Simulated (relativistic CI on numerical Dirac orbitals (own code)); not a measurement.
Slater and spin-orbit integrals, Mt⁴⁷⁺

Method of calculation: Dirac-Coulomb-Breit CI, separate exchange-only KLI orbitals for each configuration, a model potential for QED, unscaled Slater integrals (own radial code, finite nucleus).

Slater integrals F^k, G^k are unscaled and averaged over j, outside the closed core [Kr] 4d10; ζ comes from projecting the Hamiltonian with its Breit term on Σ l·s of the shell.

- 4f¹⁴5s5p: G^1(5s,5p) = 266990, ζ(5p) = 1.2378e+06 cm⁻¹; <r>(5s) = 0.4414, <r^2>(5s) = 0.2177, <r>(5p) = 0.481, <r^2>(5p) = 0.26 (bohr units).
- 4f¹⁴5s5d: G^2(5s,5d) = 186000, ζ(5d) = 128470 cm⁻¹; <r>(5s) = 0.4413, <r^2>(5s) = 0.2177, <r>(5d) = 0.5137, <r^2>(5d) = 0.2976 (bohr units).
- 4f¹⁴5s5f: G^3(5s,5f) = 148750, ζ(5f) = 25347 cm⁻¹; <r>(5s) = 0.4413, <r^2>(5s) = 0.2176, <r>(5f) = 0.5248, <r^2>(5f) = 0.313 (bohr units).

Averages of the first 10 configurations, taken without configuration mixing, which lowers the lowest level and can move excited configurations by several eV; other configurations of the list can lie among them:

| Configuration | Parity | States | Average energy above the lowest level (eV) |
| --- | --- | --- | --- |
| 4f¹⁴5s² | even | 1 | 1.1 |
| 4f¹⁴5s5p | odd | 12 | 255.1 |
| 4f¹⁴5s5d | even | 20 | 519.1 |
| 4f¹⁴5s5f | odd | 28 | 737.6 |
| 4f¹⁴5s5g | even | 36 | 929.4 |
| 4f¹⁴5p5d | odd | 60 | 778.6 |
| 4f¹³5s²5p | even | 84 | 621.7 |
| 4f¹⁴5p² | even | 15 | 518.4 |
| 4f¹³5p³ | even | 280 | 1149.3 |
| 4f¹⁴5d² | even | 45 | 1041.6 |

Timing: the calculation behind this took 1.6 s of wall time on one thread of Arm Neoverse V2. The host was shared, so the time is rough.
